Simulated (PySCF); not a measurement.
BClH, SMILES [BH]Cl (connectivity only; charge and spin as stated), charge +1, multiplicity 1. Heavy atoms are numbered as in [BH:1][Cl:2]. Hydrogens are named by the atom that carries them.

Coordinates come from a ωB97X-D3(BJ)/def2-TZVPD optimisation. The spin state was assumed, not searched. The isomer is the one that the SMILES or the coordinates give; other isomers of the formula were not compared.

Computed with CAM-B3LYP/def2-TZVPD in PySCF.

Mulliken values depend strongly on the basis, most of all with diffuse functions as here. ESP charges are fitted to the potential on shells at 1.4 to 2.0 van der Waals radii. Atomic charges (e), one atom of each kind:

```csv
atom,meta-Löwdin,IAO,ESP fit,Mulliken
B1 (BH),0.40,___,0.31,0.52
Cl2,0.44,___,0.46,0.25
H on B1,0.15,___,0.22,0.22
```

Q: What belongs in the gaps? (The exact figures need the calculation; the answer reports its results.)

A: 
- B1 (BH), IAO: 0.43
- Cl2, IAO: 0.41
- H on B1, IAO: 0.15
